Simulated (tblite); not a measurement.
Parent: `[CH:1]#[C:2][SiH2:3][S:4][SiH:5]([CH3:6])[CH3:7]` with C2–Si3–S4–Si5 -72°, Si3–S4–Si5–C6 51°, C4H10SSi2.

Computed geometry: GFN2-xTB, gas phase. One conformer each, not checked by frequencies here.

```csv
coordinate of the parent,value
C1≡C2,1.203 Å
C2–Si3,1.849 Å
Si3–S4,2.153 Å
S4–Si5,2.167 Å
Si5–C6,1.898 Å
Si5–C7,1.900 Å
C1–C2–Si3,177.2°
C2–Si3–S4,109.3°
Si3–S4–Si5,105.7°
S4–Si5–C6,111.1°
S4–Si5–C7,109.5°
C6–Si5–C7,110.3°
```

How does the shared frame change in `[CH:1]#[C:2][SiH2:3][S:4][Si@H:5]([CH3:6])[CH2:7][C:8](=[O:9])[OH:10]` with C2–Si3–S4–Si5 -75°, Si3–S4–Si5–C6 176°, S4–Si5–C7–C8 -174°, Si5–C7–C8–O9 -86°, C7–C8–O10–H -177°, C5H10O2SSi2? Atoms pair as C1 = C1, C2 = C2, Si3 = Si3, S4 = S4, Si5 = Si5, C6 = C7, C7 = C6 (parent first).

| parent | relative | value in the relative | change |
| --- | --- | --- | --- |
| C1≡C2 | C1≡C2 | 1.203 Å | 0.000 |
| C2–Si3 | C2–Si3 | 1.849 Å | 0.000 |
| Si3–S4 | Si3–S4 | 2.166 Å | +0.013 |
| S4–Si5 | S4–Si5 | 2.151 Å | -0.016 |
| Si5–C6 | Si5–C7 | 1.917 Å | +0.019 |
| Si5–C7 | Si5–C6 | 1.889 Å | -0.011 |
| C1–C2–Si3 | C1–C2–Si3 | 177.6° | +0.4 |
| C2–Si3–S4 | C2–Si3–S4 | 108.9° | -0.4 |
| Si3–S4–Si5 | Si3–S4–Si5 | 105.2° | -0.5 |
| S4–Si5–C6 | S4–Si5–C7 | 109.5° | -1.6 |
| S4–Si5–C7 | S4–Si5–C6 | 107.3° | -2.2 |
| C6–Si5–C7 | C7–Si5–C6 | 110.1° | -0.2 |

Of the parent's bonds, Si5–C6 changes most (+0.019 Å). Bonds of the relative outside the shared frame: C7–C8 1.478, C8=O9 1.205, C8–O10 1.347 Å. Point group C1 → C1.

How does the shared frame change in `[CH:1]#[C:2][SiH2:3][S:4][Si@H:5]([CH3:6])[CH2:7][CH2:8][CH3:9]` with C2–Si3–S4–Si5 -43°, Si3–S4–Si5–C6 -44°, S4–Si5–C7–C8 64°, Si5–C7–C8–C9 -178°, C6H14SSi2? Atoms pair as C1 = C1, C2 = C2, Si3 = Si3, S4 = S4, Si5 = Si5, C6 = C6, C7 = C7 (parent first).

| parent | relative | value in the relative | change |
| --- | --- | --- | --- |
| C1≡C2 | C1≡C2 | 1.202 Å | -0.001 |
| C2–Si3 | C2–Si3 | 1.848 Å | -0.001 |
| Si3–S4 | Si3–S4 | 2.154 Å | +0.001 |
| S4–Si5 | S4–Si5 | 2.163 Å | -0.004 |
| Si5–C6 | Si5–C6 | 1.899 Å | +0.001 |
| Si5–C7 | Si5–C7 | 1.900 Å | 0.000 |
| C1–C2–Si3 | C1–C2–Si3 | 177.8° | +0.6 |
| C2–Si3–S4 | C2–Si3–S4 | 109.4° | +0.1 |
| Si3–S4–Si5 | Si3–S4–Si5 | 104.8° | -0.9 |
| S4–Si5–C6 | S4–Si5–C6 | 110.0° | -1.1 |
| S4–Si5–C7 | S4–Si5–C7 | 105.6° | -3.9 |
| C6–Si5–C7 | C6–Si5–C7 | 112.7° | +2.4 |

Of the parent's bonds, S4–Si5 changes most (-0.004 Å). Bonds of the relative outside the shared frame: C7–C8 1.528, C8–C9 1.524 Å. Point group C1 → C1.

How does the shared frame change in `[CH:1]#[C:2][SiH2:3][S:4][Si@H:5]([CH3:6])[CH2:7][CH:8]=[CH2:9]` with C2–Si3–S4–Si5 75°, Si3–S4–Si5–C6 -50°, S4–Si5–C7–C8 -177°, Si5–C7–C8–C9 -102°, C6H12SSi2? Atoms pair as C1 = C1, C2 = C2, Si3 = Si3, S4 = S4, Si5 = Si5, C6 = C6, C7 = C7 (parent first).

| parent | relative | value in the relative | change |
| --- | --- | --- | --- |
| C1≡C2 | C1≡C2 | 1.203 Å | 0.000 |
| C2–Si3 | C2–Si3 | 1.848 Å | -0.001 |
| Si3–S4 | Si3–S4 | 2.155 Å | +0.002 |
| S4–Si5 | S4–Si5 | 2.159 Å | -0.008 |
| Si5–C6 | Si5–C6 | 1.895 Å | -0.003 |
| Si5–C7 | Si5–C7 | 1.905 Å | +0.005 |
| C1–C2–Si3 | C1–C2–Si3 | 177.9° | +0.7 |
| C2–Si3–S4 | C2–Si3–S4 | 109.4° | +0.1 |
| Si3–S4–Si5 | Si3–S4–Si5 | 104.1° | -1.6 |
| S4–Si5–C6 | S4–Si5–C6 | 111.4° | +0.3 |
| S4–Si5–C7 | S4–Si5–C7 | 105.6° | -3.9 |
| C6–Si5–C7 | C6–Si5–C7 | 110.6° | +0.3 |

Of the parent's bonds, S4–Si5 changes most (-0.008 Å). Bonds of the relative outside the shared frame: C7–C8 1.486, C8=C9 1.321 Å. Point group C1 → C1.

How does the shared frame change in `[CH:1]#[C:2][SiH2:3][S:4][Si@H:5]([CH3:6])[CH2:7][CH3:8]` with C2–Si3–S4–Si5 38°, Si3–S4–Si5–C6 166°, S4–Si5–C7–C8 60°, C5H12SSi2? Atoms pair as C1 = C1, C2 = C2, Si3 = Si3, S4 = S4, Si5 = Si5, C6 = C7, C7 = C6 (parent first).

| parent | relative | value in the relative | change |
| --- | --- | --- | --- |
| C1≡C2 | C1≡C2 | 1.202 Å | -0.001 |
| C2–Si3 | C2–Si3 | 1.848 Å | -0.001 |
| Si3–S4 | Si3–S4 | 2.156 Å | +0.003 |
| S4–Si5 | S4–Si5 | 2.163 Å | -0.004 |
| Si5–C6 | Si5–C7 | 1.906 Å | +0.008 |
| Si5–C7 | Si5–C6 | 1.895 Å | -0.005 |
| C1–C2–Si3 | C1–C2–Si3 | 178.8° | +1.6 |
| C2–Si3–S4 | C2–Si3–S4 | 110.2° | +0.9 |
| Si3–S4–Si5 | Si3–S4–Si5 | 105.6° | -0.1 |
| S4–Si5–C6 | S4–Si5–C7 | 110.5° | -0.6 |
| S4–Si5–C7 | S4–Si5–C6 | 105.4° | -4.1 |
| C6–Si5–C7 | C7–Si5–C6 | 112.3° | +2.0 |

Of the parent's bonds, Si5–C6 changes most (+0.008 Å). Bonds of the relative outside the shared frame: C7–C8 1.526 Å. Point group C1 → C1.

How does the shared frame change in `[CH:1]#[C:2][SiH2:3][S:4][Si@@H:5]([CH3:6])[CH2:7][CH:8]=[O:9]` with C2–Si3–S4–Si5 155°, Si3–S4–Si5–C6 53°, S4–Si5–C7–C8 69°, Si5–C7–C8–O9 92°, C5H10OSSi2? Atoms pair as C1 = C1, C2 = C2, Si3 = Si3, S4 = S4, Si5 = Si5, C6 = C7, C7 = C6 (parent first).

```tsv
parent	relative	value in the relative	change
C1≡C2	C1≡C2	1.203 Å	0.000
C2–Si3	C2–Si3	1.842 Å	-0.007
Si3–S4	Si3–S4	2.170 Å	+0.017
S4–Si5	S4–Si5	2.146 Å	-0.021
Si5–C6	Si5–C7	1.914 Å	+0.016
Si5–C7	Si5–C6	1.899 Å	-0.001
C1–C2–Si3	C1–C2–Si3	179.0°	+1.8
C2–Si3–S4	C2–Si3–S4	105.3°	-4.0
Si3–S4–Si5	Si3–S4–Si5	103.4°	-2.3
S4–Si5–C6	S4–Si5–C7	105.0°	-6.1
S4–Si5–C7	S4–Si5–C6	111.3°	+1.8
C6–Si5–C7	C7–Si5–C6	109.2°	-1.1
```

Of the parent's bonds, S4–Si5 changes most (-0.021 Å). Bonds of the relative outside the shared frame: C7–C8 1.477, C8=O9 1.203 Å. Point group C1 → C1.

Cost: 6 timed runs behind this (GFN2-xTB geometry optimisation; inputs of 17 to 23 atoms) needed 2.4 to 4.1 s of wall time each (median 3.3 s), on one thread of Arm Neoverse N1. The hosts were shared with other jobs, which can slow a run.
